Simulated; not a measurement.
**1,2-elimination**

Start structure (C2H7AlClN, singlet), relaxed at PBE0-D4/def2-TZVP:

Al1  (0.567, 0.294, 0.492)
C2  (1.627, 1.776, -0.167)
N3  (-0.713, -0.472, -0.447)
C4  (-1.581, -1.575, -0.092)
H5  (-0.904, -0.123, -1.374)
Cl6  (0.899, -0.497, 2.417)
H7  (2.691, 1.520, -0.174)
H8  (1.516, 2.651, 0.479)
H9  (1.343, 2.067, -1.181)
H10  (-2.639, -1.287, -0.096)
H11  (-1.464, -2.428, -0.771)
H12  (-1.342, -1.925, 0.914)
(Å)

The step: C₂H₇AlClN ([CH3][NH][Al]([CH3])[Cl]) → CH₃AlClN ([CH3][N][Al][Cl]) + CH₄; bonds formed: C2–H5; bonds broken: Al1–C2, N3–H5. Program: an electronic-structure code. Basis: def2-TZVPP and def2-QZVPP. Cores are frozen in the correlated methods. Extrapolation: Hartree–Fock as exp(−7.88 √X), correlation as X^−2.97. Energies below are by CCSD(T) at an estimated basis limit (MP2 extrapolated from triple and quadruple zeta, plus CCSD(T) − MP2 in triple zeta).

What are the electronic barrier and the energy of the step, from the start structure to the end structure? (An estimate is asked for; the value comes from the calculation.)

By the calculation: Barrier 76.37 kcal/mol; step energy 67.89 kcal/mol (uphill); reverse barrier, their difference, 8.48 kcal/mol. Barrier and step energy count from the start structure, the reverse barrier from the end structure.

The saddle point: One imaginary mode of 730i cm⁻¹.
```json
{"pair": "C2–H5", "start (Å)": "3.39", "saddle (Å)": "1.26", "end (Å)": "1.10"}
{"pair": "Al1–C2", "start (Å)": "1.94", "saddle (Å)": "2.17", "end (Å)": "3.19"}
{"pair": "N3–H5", "start (Å)": "1.01", "saddle (Å)": "1.60", "end (Å)": "3.10"}
```

Zero-point energy (harmonic, PBE0-D4): ZPE is 57.68 kcal/mol at the start and 54.34 kcal/mol at the saddle, so the barrier goes from 76.37 to 73.03 kcal/mol.

T1 diagnostic: at most 0.018. The end structure is not quite a true minimum (one mode of 37i cm⁻¹).

Labels in which every atom is bracketed show which atoms are joined, not bond orders.

For scale, one of the runs: CCSD(T)/def2-TZVPP, 275 basis functions, launched by `dft run in.yaml --threads 8 --pin off --events-out ev --progress --plain --max-ram 19148MiB`. The run took 2.2 min on 8 CPU threads of an Arm Neoverse V1 (shared host), with 7.2 GiB of host memory at its peak.
